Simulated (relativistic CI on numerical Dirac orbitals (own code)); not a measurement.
One change at a time: Rg LVII

Base calculation: Dirac-Coulomb-Breit CI, orbitals from a KLI potential per configuration, model QED (radiative potential, 1s self-energy scaled to tabulated hydrogen-like ionisation energies up to Z = 110 and extrapolated), unscaled Slater integrals.

Configuration list (outside the closed core [Ar] 3d10): 4s2 4p6 4d10 4f9, 4s2 4p6 4d9 4f10, 4s2 4p5 4d10 4f10, 4s2 4p6 4d10 4f7 5s2, 4s 4p6 4d10 4f10, 4p6 4d10 4f11, 4p6 4d10 4f10 5s, 4p6 4d10 4f9 5s2. Levels of other configurations are missing.

Variants: (1) P86 correlation estimate; (2) Breit term removed; (3) only the first 3 configurations. Shifts of the energy above 4s2 4p6 4d10 4f9 4I°_15/2, in cm⁻¹, for the lowest level and the first level of each name with at least 55 % of one term (blank where a level changes its place among those of its configuration and J or its character, or is not in the variant):

```json
{"Level": "4s2 4p6 4d10 4f9 4I°_15/2", "Base": "0", "Δ(1)": "0", "Δ(2)": "0", "Δ(3)": "0"}
{"Level": "4s2 4p6 4d10 4f9 2P°_1/2", "Base": "577153", "Δ(1)": "+1", "Δ(2)": "-1319", "Δ(3)": "+44"}
{"Level": "4s2 4p6 4d10 4f9 4M°_19/2", "Base": "629124", "Δ(1)": "0", "Δ(2)": "+26138", "Δ(3)": "-54"}
{"Level": "4s2 4p6 4d10 4f9 4P°_1/2", "Base": "653708", "Δ(1)": "0", "Δ(2)": "+7069", "Δ(3)": "-48"}
```

At this charge energies of transitions that change n are usually good to better than 1 %, and those within a shell (Δn = 0) to a few per cent.

Ionisation energy from the two ground configurations alone: base 3398.51 eV; P86 correlation estimate 3400.91 eV.

LS names give the leading component of a level, which can be under half, so a name can repeat, a term be missing and a line seem to break the LS rules.

Cost: 4 timed runs behind this took 0.83 to 1.4 s of wall time each, on one thread (processor not recorded).
